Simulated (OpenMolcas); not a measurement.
**Pa3+ in a point-charge field**

Pa3+ among 8 point charges of -1.5 e arranged as a hexagonal bipyramid (D6h), 2.24 Å from the ion, with the axial distance 2.262 Å. The active orbitals were held to one l.

| Item | Value |
| --- | --- |
| Program | OpenMolcas |
| Method | CASSCF |
| Basis | ANO-RCC-VDZP [8s7p5d3f1g] |
| Scalar Hamiltonian | DKH2, point nucleus |
| Active space | 2 electrons in 7 orbitals (5f) |
| State averaging | 2S+1 = 3 even, 21 roots; 2S+1 = 1 even, 27 roots kept (CI in the orbitals of an earlier block) |
| Spin-orbit coupling | state interaction with AMFI integrals over the reference wave functions |

The lowest spin-free states, above the lowest:

| State | Degeneracy | E (cm-1) | Free-ion L (%) |
| --- | --- | --- | --- |
| 2S+1 = 3 | 1 | 0.0 | H (99) |
| 2S+1 = 3 | 2 | 644.5 | H (98) |
| 2S+1 = 3 | 2 | 1694 | H (86) |
| 2S+1 = 3 | 1 | 1735 | H (59) |
| 2S+1 = 3 | 1 | 1848 | H (53) |
| 2S+1 = 1 | 1 | 5218 | G (98) |
| 2S+1 = 3 | 2 | 5886 | H (91) |
| 2S+1 = 3 | 1 | 6074 | F (90) |
| 2S+1 = 1 | 2 | 6355 | G (89) |
| 2S+1 = 1 | 2 | 6484 | G (93) |
| 2S+1 = 3 | 2 | 6982 | H (91) |
| 2S+1 = 3 | 2 | 8937 | F (87) |
| 2S+1 = 1 | 2 | 9034 | G (87) |
| 2S+1 = 3 | 1 | 9273 | F (59) |
| 2S+1 = 1 | 1 | 9623 | G (87) |
| 2S+1 = 1 | 1 | 10627 | G (78) |
| 2S+1 = 3 | 2 | 10833 | F (77) |
| 2S+1 = 3 | 1 | 11521 | F (53) |
| 2S+1 = 1 | 2 | 16595 | D (63) |
| 2S+1 = 1 | 2 | 17524 | D (55) |

The lowest levels with spin-orbit coupling:

```
E (cm-1)  Degeneracy      2S+1     J  |mJ| (%)               g
     0.0           1         3  3.98   0 (100)                
   620.9           2         3  3.96   1 (100)  0.00 0.00 1.97
    1687           2         3  3.70   2 (100)  0.00 0.00 3.41
    4028           1         3  4.10   3 (100)                
    4347           1         3  4.00   3 (100)                
    4775           2  3 (81 %)  4.11    4 (89)  0.00 0.00 5.91
    5040           2         3  4.75   1 (100)  0.00 0.00 2.13
    5060           1         3  4.95   0 (100)                
    5268           2         3  4.39    2 (89)  0.00 0.00 2.86
    8283           1         3  3.27   0 (100)                
    8324           3         3  4.71    4 (65)                
    8794           1         3  4.36   3 (100)                
    8896           2  3 (88 %)  3.07    1 (92)  0.00 0.00 1.75
    9206           1  3 (85 %)  4.81   3 (100)                
    9218           1         3  4.97   3 (100)                
    9235           2         3  5.63   1 (100)  0.00 0.00 1.97
    9344           1         3  5.24   0 (100)                
    9468           2         3  5.37    2 (98)  0.00 0.00 4.20
    9689           1  1 (63 %)  4.08    0 (99)                
   10286           2  3 (75 %)  4.38    1 (53)  0.00 0.00 3.57
```

Powder χT (cm3 K/mol): 0.00673 at 2 K, 0.0337 at 10 K, 0.168 at 50 K, 0.337 at 100 K, 0.657 at 200 K, 0.906 at 300 K. The effective moment at 300 K is 2.828 √(χT) = 2.69 μB.

Hund's rules give f2 the level 3H4 with g = 0.800, so an isolated free-ion multiplet has χT = g² J(J+1) / 8 = 1.600 cm3 K/mol. The computed 0.906 at 300 K differs by -43 %, through the field's splitting, the mixing of terms and any other multiplet in reach.

Point charges carry no covalency, so the field is a model and not that of real ligands. An unlabelled pair can be two single states that coincide in this model. The first state left out of the spin-orbit step lies near 49000 cm-1 above the lowest spin-free state of the reference (among the parities and spins computed), and the lists stop at four fifths of that energy or lower. No measured value stands beside these numbers.

The RASSCF and RASSI steps took 8.2 s on 1 thread of Arm Neoverse V2, with other jobs on the host; the integral step is not counted.

A state without a sure symmetry label is named by its multiplicity alone. With an even number of electrons the g values are those of a degenerate or nearly degenerate non-Kramers pair.
